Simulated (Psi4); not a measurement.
HIn (SMILES [InH]), singlet, at a GFN2-xTB geometry (such geometries of metal compounds can be far from the true shape) (core potentials on In).

Input for Psi4:
```
memory 2 GB

molecule mol {
0 1
In   -0.000000   -0.000000   -0.039404
H     0.000000    0.000000    1.930786
}

set {
  basis def2-sv(p)
  reference rks
}

energy('b3lyp')
print_variables()
```

What is the computed number of basis functions (B3LYP/def2-SV(P) (Psi4))?

28

Predict the total energy from B3LYP/def2-SV(P).

-190.780770 Ha

What is the computed nuclear repulsion energy (B3LYP/def2-SV(P))?

5.6404 Eh
